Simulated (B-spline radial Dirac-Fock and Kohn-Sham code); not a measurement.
# 1s emission of Mt

System: atomic meitnerium, [Rn] 5f14 6d7 7s2 (predicted ground configuration).

The run's input, task.json:

```json
{"items": [{
  "Z": 109,
  "q": 0,
  "cfg": [[1, 0, 2], [2, 0, 2], [2, 1, 6], [3, 0, 2], [3, 1, 6], [3, 2, 10], [4, 0, 2], [4, 1, 6], [4, 2, 10], [4, 3, 14], [5, 0, 2], [5, 1, 6], [5, 2, 10], [5, 3, 14], [6, 0, 2], [6, 1, 6], [6, 2, 7], [7, 0, 2]],
  "A": 277,
  "rrms": 6.0196,
  "do": ["binding", "quiet", "decay"],
  "holes": ["K", "L1", "L2", "L3", "M1", "M2", "M3", "M4", "M5", "N1", "N2", "N3", "N4", "N5", "N6", "N7"]
}]}
```

Launch: `python xray_run.py task.json out`

These are calculated numbers from a radial finite-basis atomic code; the model is a relativistic independent-particle model: LDA orbitals of the hole state, radiative multipoles to third order, Auger rates from the Coulomb interaction with a continuum orbital, Dirac-Fock energies.

| line | multipole | energy (eV) | width (meV) | share (%) |
| --- | --- | --- | --- | --- |
| K-L1 | M1 | 141530.3 | 788 | 0.446 |
| K-L2 | E1 | 142595.8 | 55200 | 31.3 |
| K-L3 | E1 | 151771.6 | 79900 | 45.2 |
| K-M1 | M1 | 167715.7 | 255 | 0.144 |
| K-M2 | E1 | 168214.0 | 9240 | 5.23 |
| K-M3 | E1 | 170433.2 | 19300 | 10.9 |
| K-M4 | E2 | 171190.2 | 474 | 0.268 |
| K-M5 | E2 | 171579.2 | 478 | 0.270 |
| K-N1 | M1 | 174576.1 | 78.9 | 0.0446 |
| K-N2 | E1 | 174814.8 | 2390 | 1.35 |
| K-N3 | E1 | 175444.4 | 5450 | 3.08 |
| K-N4 | E2 | 175812.8 | 157 | 0.0888 |
| K-N5 | E2 | 175917.6 | 160 | 0.0906 |
| K-O2 | E1 | 176718.0 | 667 | 0.377 |
| K-O3 | E1 | 176891.0 | 1520 | 0.861 |
| K-O4 | E2 | – | 40.9 | 0.0231 |
| K-O5 | E2 | 177071.2 | 41.3 | 0.0234 |
| K-P2 | E1 | 177226.8 | 139 | 0.0784 |
| K-P3 | E1 | 177261.0 | 278 | 0.157 |

The listed lines hold 100.0 % of the radiative rate. A dash stands for an energy that rests on an unreliable hole state. The radiative width is 177 eV in the length form and 181 eV in the velocity form; the two differ because the transition energies are not eigenvalue differences of the potential that gave the orbitals. Kα2/Kα1 is 0.691 and Kβ/Kα is 0.302.
